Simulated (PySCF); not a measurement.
# One change to the structure, seen by NMR

Starting compound: SMILES C=CCC(=C=O)[SiH2]C, C₆H₁₀OSi.

1H NMR (400 MHz, computed): δ 6.10 (m, 1H), 5.40 (m, 1H), 5.24 (m, 1H), 4.65 (q, 2H), 2.86 (d, 2H), 0.39 (t, 3H). 13C{1H} NMR (computed): δ 184.7 (C), 150.7 (CH), 121.2 (CH2), 34.2 (CH2), 8.8 (C), -1.5 (CH3).

- GFN2-xTB geometry
- shieldings: GIAO PBE0/pcSseg-1
- code: PySCF 2.14.0 with density-fitted response routines
- rapidly exchanging positions averaged, non-relativistic Hamiltonian, one computed conformer, no solvent

References, each an isolated molecule treated in the same way: 1H and 13C vs TMS. Where no couplings were computed, multiplicities follow the n + 1 count of equivalent neighbours, and m marks all less simple cases (inequivalent or close neighbours, rings, F or P nearby). Shifts are as computed. Against solution values, carbons near 30 ppm lie about +3 ppm off and those near 130 ppm about +5 ppm. Of 1309 compounds with measured shifts, 239 miss one by over three times the rms of a fit or turn the order of signals round; such compounds aren't used in these exercises.

Question: What are the spectra after this edit: C replaced by Si, giving `C=CCC(=C=O)[SiH2][SiH3]`?

Answer: 1H NMR (400 MHz, computed): δ 6.06 (m, 1H), 5.42 (m, 1H), 5.28 (m, 1H), 4.54 (q, 2H), 3.53 (t, 3H), 2.76 (d, 2H). 13C{1H} NMR (computed): δ 183.2 (C), 149.3 (CH), 124.1 (CH2), 34.0 (CH2), 7.2 (C).

Question: What are the spectra after this edit: terminal C group replaced by H, giving `C=CCC([SiH3])=C=O`?

Answer: 1H NMR (400 MHz, computed): δ 5.95 (m, 1H), 5.36 (m, 1H), 5.33 (m, 1H), 4.36 (s, 3H), 2.83 (d, 2H). 13C{1H} NMR (computed): δ 183.4 (C), 147.2 (CH), 121.8 (CH2), 33.5 (CH2), 4.4 (C).

Question: What are the spectra after this edit: C replaced by Si, giving `C=C[SiH2]C(=C=O)[SiH2]C`?

Answer: 1H NMR (400 MHz, computed): δ 6.69 (m, 1H), 6.44 (m, 1H), 6.42 (m, 1H), 4.94 (d, 2H), 4.68 (q, 2H), 0.34 (t, 3H). 13C{1H} NMR (computed): δ 172.0 (C), 145.8 (CH2), 141.1 (CH), 0.3 (CH3), -9.9 (C).

Cost: 4 timed runs behind this (PBE0/pcSseg-1 NMR shielding; inputs of 15 to 18 atoms) took 51 to 81 s of wall time each, on one thread of Arm Neoverse N1. The hosts were shared with other jobs.
